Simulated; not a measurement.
Exchange energies: the exact (Fock) value of the Kohn-Sham orbitals and density-functional approximations, in hartree. Species: Eu+ [Xe] 4f7 6s1; Sr+ [Kr] 5s1; Al+ [Ne] 3s2; Zn+ [Ar] 3d10 4s1. All-electron calculation, non-relativistic Kohn-Sham, exchange-only PBE, spin-polarised, spherical densities, point nucleus. Program: a radial shooting solver on a logarithmic mesh with Libxc functionals. Every spin shell is full or empty, so the densities are truly spherical. Functionals are evaluated on that one density, not self-consistently.

| functional | Eu+ | Sr+ | Al+ | Zn+ |
|---|---|---|---|---|
| exact | -230.153 | -101.742 | -17.8412 | -69.2669 |
| LDA | -220.49 | -96.215 | -16.341 | -65.339 |
| PBEsol | -225.79 | -99.208 | -17.205 | -67.623 |
| PW91 | -230.54 | -101.75 | -17.841 | -69.510 |
| OPTX | -234.03 | -102.67 | -17.850 | -69.976 |
| APBE | -231.14 | -102.15 | -17.985 | -69.833 |
| TPSS | -229.64 | -101.60 | -17.911 | -69.480 |
| SCAN | -230.66 | -101.98 | -17.897 | -69.594 |
| MVS | -230.51 | -101.77 | -17.809 | -69.421 |

Cost: 4 timed runs behind this needed 0.17 to 0.37 s of wall time each, on one thread (processor not recorded).
